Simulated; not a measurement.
Program: an electronic-structure code. Geometries: PBE0-D4/def2-TZVP. ΔE: electronic, gas phase. CBS: MP2 limit from def2 TZ/QZ plus the TZ coupled-cluster correction, frozen cores. Double bonds are as drawn, so ΔE can hold a change between cis and trans. DFT in def2-TZVPP. B3LYP here is the variant with VWN-RPA as its local correlation; programs differ in this. Each species was taken in one conformer, which may not be the lowest.

Reaction (formal exchange of groups at the Si–O bond): `CO[Si](C)(O)Cl` + `N#C/C=C/F` → `C[Si](O)(Cl)C#N` + `CO/C=C/F`

```json
{"level": "PBE0-D4", "ΔE (kJ/mol)": "135.4", "difference from CCSD(T)/CBS": "-0.7"}
{"level": "B3LYP-D4", "ΔE (kJ/mol)": "138.4", "difference from CCSD(T)/CBS": "2.3"}
{"level": "ωB97X-V", "ΔE (kJ/mol)": "132.3", "difference from CCSD(T)/CBS": "-3.8"}
{"level": "ωB97M-V", "ΔE (kJ/mol)": "133.7", "difference from CCSD(T)/CBS": "-2.4"}
{"level": "B2PLYP", "ΔE (kJ/mol)": "137.4", "difference from CCSD(T)/CBS": "1.3"}
{"level": "r2SCAN", "ΔE (kJ/mol)": "139.0", "difference from CCSD(T)/CBS": "2.9"}
{"level": "B3LYP", "ΔE (kJ/mol)": "136.3", "difference from CCSD(T)/CBS": "0.2"}
{"level": "HF/def2-TZVPP", "ΔE (kJ/mol)": "144.6", "difference from CCSD(T)/CBS": "8.5"}
{"level": "SCS-MP2/def2-TZVPP", "ΔE (kJ/mol)": "136.9", "difference from CCSD(T)/CBS": "0.8"}
{"level": "CCSD/def2-TZVPP", "ΔE (kJ/mol)": "136.1", "difference from CCSD(T)/CBS": "0.0"}
{"level": "CCSD(T)/def2-TZVPP", "ΔE (kJ/mol)": "134.5", "difference from CCSD(T)/CBS": "-1.6"}
{"level": "HF/def2-QZVPP", "ΔE (kJ/mol)": "145.5", "difference from CCSD(T)/CBS": "9.4"}
{"level": "MP2/def2-QZVPP", "ΔE (kJ/mol)": "141.2", "difference from CCSD(T)/CBS": "5.1"}
{"level": "HF/CBS(def2)", "ΔE (kJ/mol)": "145.6", "difference from CCSD(T)/CBS": "9.5"}
{"level": "MP2/CBS(def2)", "ΔE (kJ/mol)": "141.5", "difference from CCSD(T)/CBS": "5.4"}
{"level": "CCSD/CBS(def2)", "ΔE (kJ/mol)": "137.7", "difference from CCSD(T)/CBS": "1.6"}
{"level": "CCSD(T)/CBS", "ΔE (kJ/mol)": "136.1", "difference from CCSD(T)/CBS": "0"}
```

Largest T1 diagnostic among the species: 0.014.

In def2-TZVPP, CCSD(T) changes the Hartree–Fock value by −10.1 kJ/mol (the triples alone add −1.6 kJ/mol) and MP2 changes it by −4.6 kJ/mol. From PBE to PBE0 (25 % exact exchange), in def2-TZVPP and without D4, ΔE moves by +4.9 kJ/mol.

CCSD(T)/CBS has its own doubt, a few kJ/mol and more with outer-core shells, so smaller differences from it don't rank the levels.

Wall-clock times of runs on species here (7 to 13 atoms): B97M-V/def2-TZVPP single point, 2.1 s on 2 threads; wB97X-V/def2-TZVPP single point (4 runs), 2.1 to 8.5 s each on 2 to 4 threads, plus one NVIDIA H100 GPU for one of the runs; MP2/def2-QZVPP single point (4 runs), 5.5 to 24 s each on 2 to 4 threads, plus one NVIDIA H100 GPU for one of the runs; CCSD(T)/def2-TZVPP single point (4 runs), 8.5 s to 3.7 min each on 2 to 4 threads, plus one NVIDIA H100 GPU for one of the runs. They ran on various AMD EPYC and Arm Neoverse processors. The hosts and some GPUs were shared, so the times are rough. The program was a development build.
